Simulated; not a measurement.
Values are calculated unless marked as measured or tabulated.
Np XC, configuration [He] 2s2. Level of theory: non-relativistic Kohn-Sham, LB94 model potential, spin-polarised, spherical densities, point nucleus; relativity is left out, which matters for an element this heavy (a radial shooting solver on a logarithmic mesh with Libxc functionals).

Normalised radial functions P(r) = r R(r), r in bohr:

```
   r/bohr * 1s, o 2s (the largest magnitude, 7.07, reaches the edge; | marks zero, & curves that meet)
0.0006522                             |o  *
0.0008699                             | o  *
 0.001151                             | o    *
 0.001535                             |  o     *
 0.002048                             |   o       *
 0.002731                             |    o        *
 0.003642                             |     o           *
 0.004858                             |      o             *
 0.006428                             |       o               *
 0.008573                             |       o                 *
  0.01143                             |       o                  *
  0.01525                             |    o                   *
  0.02034                             |o                   *
  0.02691                         o   |              *
   0.0359                  o          |        *
  0.04788              o              |   *
  0.06386             o               |*
  0.08517                 o           *
   0.1127                       o     *
   0.1503                           o *
   0.2005                             &
```

1s: eigenvalue -114847 eV, 0 radial nodes, <r> = 0.0162 bohr, 90 % of the charge inside 0.0288 bohr. 2s: eigenvalue -28025 eV, 1 radial node at r = 0.0216 bohr, <r> = 0.0656 bohr, 90 % of the charge inside 0.0998 bohr.

Cost: the calculation behind this needed 0.08 s of wall time on one thread (processor not recorded).
